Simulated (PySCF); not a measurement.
PySCF was given this input:
```python
from pyscf import gto, scf, dft

mol = gto.M(
    atom='''
Ge   -0.000369   -0.008595    0.641623
Cl    1.143597    1.442268   -0.584010
Cl   -1.142902   -1.426089   -0.623751
''',
    basis='def2-svp',
    charge=0,
    spin=2,
    verbose=4,
)

mf = dft.UKS(mol)
mf.xc = 'tpss'
mf.kernel()
```

What does this run give for the HOMO energy, <S^2>, total energy?


```yaml
HOMO energy: -4.37 eV
"<S^2>": 2.003
total_energy: -2996.8612 Eh
```

These values belong to the state on which the SCF converged, which isn't shown to be the lowest.
